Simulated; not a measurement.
Species: CF2, charge 0, multiplicity 3. SMILES: F[C]F
Geometry: optimised at B3LYP-D3(BJ)/def2-TZVP.

Quantity: vertical electron affinity (to the doublet state of charge -1; a negative value means that the extra electron is unbound and the number depends on the basis; each state is the SCF solution reached for its spin), in eV. Correlated levels leave the core frozen; radicals and triplets are spin-unrestricted; no spin-orbit term is included. No relativistic terms. Anions need diffuse functions: plain sets have none, and the def2-D sets add few, on some elements no p functions. Basis-set limits of correlation are two-point, X^-3; Hartree-Fock from the larger set. [CCSD(T)-MP2]/basis is that difference in the basis named.

| level | program | vertical electron affinity (eV) |
|---|---|---|
| HF/aug-cc-pVDZ | unnamed code | 0.26 |
| HF/aug-cc-pVTZ | unnamed code | 0.24 |
| r2SCAN/def2-TZVPD | unnamed code | 1.38 |
| PBE0/def2-TZVPD | unnamed code | 1.53 |
| wB97X-V/def2-TZVPD | unnamed code | 1.72 |
| wB97X/def2-TZVPD | unnamed code | 1.67 |
| B2PLYP/def2-TZVPD | unnamed code | 1.63 |
| MP2/aug-cc-pVDZ | unnamed code | ___ |
| MP2/aug-cc-pVTZ | unnamed code | ___ |
| RI-MP2/aug-cc-pVTZ | unnamed code | 1.57 |
| RI-MP2/CBS(aug-cc-pVTZ,aug-cc-pVQZ) | unnamed code | ___ |
| CCSD(T)/aug-cc-pVDZ | unnamed code | 1.52 |
| CCSD(T)/aug-cc-pVTZ | unnamed code | ___ |
| RI-MP2/CBS(aug-cc-pVTZ,aug-cc-pVQZ)+[CCSD(T)-MP2]/aug-cc-pVDZ | unnamed code | 1.83 |
| RI-MP2/CBS(aug-cc-pVTZ,aug-cc-pVQZ)+[CCSD(T)-MP2]/aug-cc-pVTZ | unnamed code | ___ |

Q: Some entries are withheld; supply them.

A: 
- MP2/aug-cc-pVDZ, vertical electron affinity (eV): 1.39
- MP2/aug-cc-pVTZ, vertical electron affinity (eV): 1.58
- RI-MP2/CBS(aug-cc-pVTZ,aug-cc-pVQZ), vertical electron affinity (eV): 1.69
- CCSD(T)/aug-cc-pVTZ, vertical electron affinity (eV): 1.68
- RI-MP2/CBS(aug-cc-pVTZ,aug-cc-pVQZ)+[CCSD(T)-MP2]/aug-cc-pVTZ, vertical electron affinity (eV): 1.80
